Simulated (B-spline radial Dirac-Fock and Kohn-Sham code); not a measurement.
**Atomic SCF run for No⁷⁺**

ΔSCF core binding energies without Breit or QED terms, calculated with a radial finite-basis atomic code.

Input (task.json):

```json
{"items": [{"Z": 102, "q": 7, "cfg": [[1, 0, 2], [2, 0, 2], [2, 1, 6], [3, 0, 2], [3, 1, 6], [3, 2, 10], [4, 0, 2], [4, 1, 6], [4, 2, 10], [4, 3, 14], [5, 0, 2], [5, 1, 6], [5, 2, 10], [5, 3, 9], [6, 0, 2], [6, 1, 6]], "A": 259, "rrms": 5.8989, "do": "settings", "holes": ["K", "L3", "M5"],
  "settings": [{"rel": "dirac", "method": "hf", "nuc": "sphere", "radius_factor": 1.0, "rmax": 45.0, "h": 0.3, "order": 8, "points": 10, "c_factor": 1.0, "maxit": 60, "damp": 0.5, "ndamp": 3, "tol": 1e-08}]}]}
```

Command: `python xray2_run.py task.json out`

Ground-state iterations:

```
iter   energy (Ha)        error
   1   -36693.50623314  5.54e+00
   2   -36719.73074851  9.18e-01
   3   -36728.17737511  2.68e-01
   4   -36728.80026386  9.18e-02
   5   -36728.86264781  2.94e-02
   6   -36728.87024455  9.42e-03
   7   -36728.87129399  6.16e-04
   8   -36728.87129944  2.15e-04
   9   -36728.87129991  6.10e-06
  10   -36728.87129991  7.99e-07
```

The ground state converged in 10 iterations, with total energy -36728.87130 Ha, virial ratio 1.76618 and highest orbital energy -121.20 eV. ΔSCF binding energies: K (1s) 150389.4 eV, L3 (2p3/2) 22060.4 eV, M5 (3d5/2) 4882.5 eV.
